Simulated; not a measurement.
PBE against PBE0 for CSi. Each level is taken at its own relaxed geometries (where no basis is named, def2-TZVP; DFT functionals carry a dispersion term only where D3 is named).

The structure compared is the lowest at PBE0 among those that both levels reach and that pass the checks made (modes over 15 cm⁻¹, clear bonding, no singlet with degenerate open orbitals and, where defined, T1 under 0.022 for singlets or 0.03 for open shells and <S²> within 0.1 of the pure value). Its geometry at PBE0:

```xyz
2

Si     0.8543    -0.0270    -0.0203
C     -0.8543     0.0270     0.0203
```
Charge 0, spin multiplicity 3.

| quantity | PBE | r2SCANh | B3LYP (VWN5) | PBE0 | CAM-B3LYP | PBE − PBE0 |
|---|---|---|---|---|---|---|
| quintet above triplet (kcal/mol) | 44.6 | 40.1 | 43.8 | 40.6 | 42.7 | +4.0 |
| mean C–Si bond of the triplet (Å) | 1.729 | 1.712 | 1.714 | 1.710 | 1.699 | +0.019 |
| highest mode of the triplet (cm⁻¹) | 957 | 980 | 980 | 994 | 1012 | -38 |

Energy differences are electronic, without zero-point terms. Open shells are unrestricted. Multiplicity 1 is left out (<S²> = 1.021 at PBE0). The multiplicity alone is fixed; the levels may sit in different spatial states. CCSD(T) was run as well, but none of its ends passes the checks.

PBE0 is itself an approximate functional, so these are differences between two approximations. Differences are taken before rounding.
Like structures have the same bonds, angles within 12° and torsions within 30°; open shells and d-metal species must also agree within 0.045 Å and 12 % in the top mode, and such a diatomic may not be both longer by over 0.015 Å and stiffer by over 3 % at one level, to screen out the grossest mismatches of electronic state.
Bonds are judged by distance (1.2 times the sum of covalent radii, 1.32 for bridging hydrogen, 1.5 where pieces are held stiffly; atoms across a flat four-ring of two O, N, S or halogen bridges, and doubly bridged s-block atoms, are not joined).
